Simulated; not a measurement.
The numbers below are computed, except where a source is named.
Species: Gd+. Configuration: [Xe] 4f7 5d1 6s1. Level of theory: Dirac Kohn-Sham, LDA (Slater exchange, Perdew-Wang correlation), spin-unpolarised, spherical densities, point nucleus; open shells fill j = l - 1/2 first (a radial shooting solver on a logarithmic mesh with Libxc functionals).

Normalised radial functions P(r) = r R(r) (large component), r in bohr:

r	4f5/2	6s1/2
0.001245	0.0000	0.0178
0.001701	0.0000	0.0227
0.002324	0.0000	0.0285
0.003176	0.0000	0.0353
0.004338	0.0000	0.0426
0.005927	0.0000	0.0495
0.008097	0.0000	0.0545
0.01106	0.0000	0.0547
0.01511	0.0002	0.0467
0.02065	0.0005	0.0267
0.0282	0.0014	-0.0070
0.03853	0.0041	-0.0491
0.05222	0.0112	-0.0824
0.07134	0.0297	-0.0814
0.09746	0.0730	-0.0232
0.1332	0.1632	0.0735
0.1819	0.3256	0.1276
0.2485	0.5672	0.0517
0.3395	0.8430	-0.1165
0.4638	1.0457	-0.1797
0.6336	1.0718	-0.0060
0.8657	0.9156	0.2434
1.183	0.6599	0.2700
1.616	0.4029	-0.0147
2.19	0.2109	-0.3917
2.991	0.0893	-0.6026
4.087	0.0293	-0.5248
5.583	0.0066	-0.2805
7.627	0.0008	-0.0849
10.42	0.0000	-0.0127
14.24	0.0000	-0.0008

4f5/2: eigenvalue -15.457 eV, 0 radial nodes, <r> = 0.860 bohr, 90 % of the charge inside 1.47 bohr. 6s1/2: eigenvalue -9.511 eV, 5 radial nodes at r = 0.0267, 0.106, 0.275, 0.638, 1.60 bohr, <r> = 3.63 bohr, 90 % of the charge inside 5.25 bohr.

The calculation behind this took 0.2 s (wall time) on one thread of Arm Neoverse V2. The host was shared with other jobs, which can slow a run.
